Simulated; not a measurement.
All-electron atom: At30+ in [Kr] 4d10 4f9.

Method: scalar-relativistic Kohn-Sham, PBE, spin-unpolarised, spherical densities, point nucleus; computed with a radial shooting solver on a logarithmic mesh with Libxc functionals.

Energy parts (eV):
| part | energy |
|---|---|
| total | -610341.81 |
| kinetic | 699324.36 |
| electron-nucleus | -1475454.51 |
| Hartree | 175926.03 |
| exchange-correlation | -10137.68 |

Orbitals (lengths in bohr, moments of r in powers of bohr; r(max) is where P^2 peaks; r(90%) holds 90 % of the orbital's charge):
orbital,occ.,eigenvalue (eV),<r>,r(90%),r(max)
1s,2,-96932.65,0.01527,0.0281,0.009291
2s,2,-18374.29,0.06427,0.100,0.05429
2p,6,-15768.77,0.05882,0.0961,0.04555
3s,2,-5211.146,0.1655,0.243,0.1531
3p,6,-4471.345,0.1680,0.251,0.1540
3d,10,-3756.019,0.1523,0.236,0.1255
4s,2,-1911.440,0.3543,0.505,0.3390
4p,6,-1660.845,0.3749,0.539,0.3571
4d,10,-1386.465,0.3838,0.564,0.3580
4f,9,-1093.976,0.3713,0.565,0.3088

The highest occupied level is 4f at -1094.0 eV. Summed over all electrons, <r^2> = 4.920 bohr^2, which gives a Langevin (diamagnetic) susceptibility term of -3.9 x 10^-6 cm^3/mol. The density falls to 0.001 e/bohr^3 at r = 1.17 bohr. For comparison, the ionisation energy in NIST's Atomic Spectra Database is 1120 eV (theoretical). In exact Kohn-Sham theory the highest level is minus the ionisation energy, but local and semilocal functionals leave it too shallow, through self-interaction and a potential that decays too fast; potentials with the right tail come closer.

Beside tabulated values, note that spin-unpolarised runs miss the spin-polarisation part of the exchange energy of open shells, and scalar-relativistic runs lack spin-orbit coupling.

The run behind this took 0.13 s of wall time on one thread (processor not recorded).
